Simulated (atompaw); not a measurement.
**LDA (PW92) PAW (atompaw) dataset for lawrencium, scalar-relativistic all-electron reference.**

atompaw 4.2.0.5 input, output lines left out:

```
Lr 103
LDA-PW scalarrelativistic loggrid 2001 logderivrange -7 5 301
7 7 6 5 0 0
7 1 0
6 2 1
0 0 0
c
c
c
c
c
v
v
c
c
c
c
v
v
c
c
c
v
c
c
2
2.45 2.40 1.90 1.36
n
n
y
0.5
n
custom polynom gramschmidtortho sinc
bessel
2.10
2.10
2.05
2.45
2.45
2.45
```

Problem. Estimate the cutoffs (Ry, on a coarse ladder) from which the occupation-weighted sum of valence levels, in a spherical-Bessel basis at the reference potential, stays within 10 and 1 mRy of its value at 400 Ry.

Solution. 18 Ry and 30 Ry.

Problem. What does a ghost test show?

Solution. No extra level below or beside the all-electron valence levels (s, p, d, f tested).

Problem. Is the overlap operator S = 1 + Σ q|β⟩⟨β| positive definite (Bessel basis up to 400 Ry)?

Solution. Yes: its lowest eigenvalue is 0.60 (s channel).

Run time: the atompaw run behind this needed 7.5 s of wall time on one thread (processor not recorded).
